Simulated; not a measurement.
Reactions of CH₇GaN₂, SMILES `[CH3][Ga]([NH2])[NH2]`.

Program: an electronic-structure code. Geometries: PBE0-D4/def2-TZVP. ΔE: electronic, gas phase. CBS: MP2 limit from def2 TZ/QZ plus the TZ coupled-cluster correction, frozen cores. This one scheme is used for every species. DFT in def2-TZVPP. For Br, Ga, Ge outer-core shells are correlated without core-valence functions, which leaves a few kJ/mol of doubt a bond. Scalar relativity is left out up to krypton. One conformer a species, not always the lowest.

```
                                                                                           reaction  PBE0-D4 (kJ/mol)
                         `[CH3][Ga]([NH2])[NH2]` + `O[SiH](O)S` → `CS[SiH](O)O` + `[NH2][GaH][NH2]`                40
                `[CH3][Ga]([NH2])[NH2]` + `C[Si](O)(O)Br` → `[NH2][Ga]([NH2])[Br]` + `C[Si](C)(O)O`               -31
                        `[CH3][Ga]([NH2])[NH2]` + `C=C(C)CC` → `[CH3][Ga]([CH3])[NH2]` + `C=C(C)CN`                71
                        `[CH3][Ga]([NH2])[NH2]` + `FCC1=CC1` → `[CH3][Ga]([NH2])[CH2]F` + `NC1=CC1`                69
                  `[CH3][Ga]([NH2])[NH2]` + `FC(Cl)(Cl)Cl` → `[NH2][Ga]([NH2])[Cl]` + `CC(F)(Cl)Cl`              -196
`[CH3][Ga]([NH2])[NH2]` + `[CH3][GeH]([SH])[Cl]` → `[CH3][Ga]([NH2])[SH]` + `[CH3][GeH]([NH2])[Cl]`               -27
                                       `[CH3][Ga]([NH2])[NH2]` + HCl → `[CH3][Ga]([NH2])[Cl]` + NH₃              -102
```

(1) Give the CCSD(T)/CBS values in the same order. (An estimate is asked.)

Largest T1 diagnostic: 0.013, for `[NH2][GaH][NH2]`.

Results:

(1) The program gave: 47, -26, 79, 87, -196, -23, -94 kJ/mol.

Wall times of runs on species here (2 to 15 atoms): PBE0-D4/def2-TZVPP single point (22 runs), 0.2 to 5.5 s each on 2 to 4 threads; PBE0-D4/def2-TZVP vibrational analysis (19 runs), 1.5 s to 3.6 min each on 2 to 4 threads, plus one NVIDIA H100 GPU for 3 of the runs. They ran on various AMD EPYC, Arm Neoverse and Intel Xeon processors (where recorded). Some hosts and some GPUs were shared with other jobs. The program was a development build.
